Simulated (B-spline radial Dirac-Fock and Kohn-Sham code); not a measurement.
**Cm⁷⁺: eigenvalues, ΔSCF and the reference**

System: the Cm⁷⁺ ion, configuration [Xe] 4f14 5d10 5f5 6s2 6p4.

The density-functional columns are spherical, spin-unpolarised Dirac-Kohn-Sham results without Breit or QED terms: −ε is minus the orbital energy of the initial state and ΔSCF the difference of two total energies. The reference in the last column comes from multi-electron Dirac-Fock with separately optimised hole states, Breit and Lamb-shift corrections added in first order. All numbers are from a radial B-spline solver, in eV; a selection of levels is shown. For the 1s level of heavy atoms much of the gap between ΔSCF and the reference is the Breit and QED part, -855.9 eV here; for other levels the error of the functional can be larger.

```csv
level,PBE −ε,PBE ΔSCF,LDA −ε,LDA ΔSCF,Dirac-Fock
K,128455.3,129289.3,128362.9,129193.4,128336.9
L1,24466.0,24629.0,24450.5,24613.9,24639.3
L2,23660.3,23875.2,23652.4,23867.4,23759.4
L3,18921.3,19083.6,18918.3,19080.8,19077.1
M1,6332.8,6384.2,6328.7,6380.3,6453.1
M2,5958.5,6014.5,5956.7,6012.8,6054.4
M3,4854.4,4901.9,4853.9,4901.5,4954.4
M4,4259.2,4316.4,4259.5,4316.7,4334.6
M5,4040.7,4095.1,4041.1,4095.5,4119.6
N1,1724.7,1749.1,1722.8,1747.3,1798.6
N2,1552.4,1577.0,1551.6,1576.2,1615.9
N3,1258.3,1280.6,1257.5,1279.8,1320.3
N4,983.8,1006.3,983.7,1006.3,1031.2
N5,930.5,952.4,930.4,952.4,977.7
N6,569.1,592.1,569.6,592.6,595.1
N7,554.7,577.4,555.2,577.9,581.2
O1,463.7,477.4,464.0,477.7,494.8
O2,394.3,407.6,394.8,408.1,419.4
O4,218.0,229.6,218.2,229.8,232.3
O5,206.8,218.2,206.9,218.3,221.1
"O6,7",93.40,102.9,93.68,103.2,100.3
P1,140.0,148.3,140.4,148.8,148.3
"P2,3",107.1,114.4,107.5,114.9,112.9
```

Question: Order the estimates of the K (1s) level by their distance from the Dirac-Fock value, nearest first.
A. LDA ΔSCF
B. LDA −ε
C. PBE ΔSCF
D. PBE −ε

Answer: B (26.0 eV), D (118.4 eV), A (856.5 eV), C (952.4 eV).

An eigenvalue near the reference for a deep level is a cancellation of errors: it lacks relaxation, carries self-interaction and omits Breit and QED terms.

Values without a named source are computed, but for edge energies of neutral atoms, which are taken from tables.

Time and hardware: one of the runs behind this took 47 s (wall time) on one thread of AMD EPYC 7571. The host was shared, so the time is rough.
